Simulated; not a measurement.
The numbers below are computed, except where a source is named.
Q: The lawrencium ion Lr2+, configuration [Rn] 5f13 7s2 (not the ground configuration). Level of theory: scalar-relativistic Kohn-Sham, LDA (Slater exchange, Perdew-Wang correlation), spin-polarised, spherical densities, point nucleus; open shells are filled with parallel spins first (spin-orbit coupling, left out, can overturn this in heavy ions) (a radial shooting solver on a logarithmic mesh with Libxc functionals). Some entries of the table are withheld. Estimate them.

orbital,occ.,eigenvalue (eV),<r^2> (bohr^2),r(max) (bohr)
1s down,1,-154263.2,0.0001857,0.006458
1s up,1,-154263.2,0.0001857,0.006458
2s up,1,-30204.01,0.002734,0.04004
2s down,1,-30204.00,0.002734,0.04004
2p up,3,-23847.07,0.002642,0.03567
2p down,3,-23847.06,0.002642,0.03567
3s up,1,-7907.003,0.01762,0.1145
3s down,1,-7906.835,0.01762,0.1145
3p up,3,-6189.134,0.02001,0.1206
3p down,3,-6188.955,0.02001,0.1206
3d up,5,-4972.370,0.01686,0.09921
3d down,5,-4972.223,0.01686,0.09921
4s up,1,-2158.951,0.07954,0.2539
4s down,1,-2158.826,0.07954,0.2539
4p up,3,-1601.721,0.09672,0.2779
4p down,3,-1601.606,0.09672,0.2779
4d up,5,-1138.319,0.1044,0.2803
4d down,5,-1138.191,0.1043,0.2803
4f up,7,-678.5139,0.09728,0.2383
4f down,7,-678.3383,0.09726,0.2383
5s up,1,-525.3934,0.3186,0.5129
5s down,1,-524.9057,0.3184,0.5129
5p up,3,-344.5515,0.4174,0.5786
5p down,3,-343.9611,0.4172,0.5785
5d up,5,-183.0768,0.5568,0.6426
5d down,5,-182.4319,0.5567,0.6424
6s up,1,-94.5537,1.491,(1)
6s down,1,-94.0496,1.495,(2)
6p up,3,-51.6713,2.394,1.296
6p down,3,-51.3302,2.405,1.298
5f up,7,(3),1.099,0.7587
5f down,6,(4),1.106,0.7587
7s up,1,-20.4868,(5),2.556
7s down,1,-20.4261,(6),2.562

A: 
(1) 6s up r(max) (bohr): 1.062
(2) 6s down r(max) (bohr): 1.063
(3) 5f up eigenvalue (eV): -35.8864
(4) 5f down eigenvalue (eV): -35.2857
(5) 7s up <r^2> (bohr^2): 8.960
(6) 7s down <r^2> (bohr^2): 8.998

The run behind this took 0.4 s on one thread (processor not recorded).
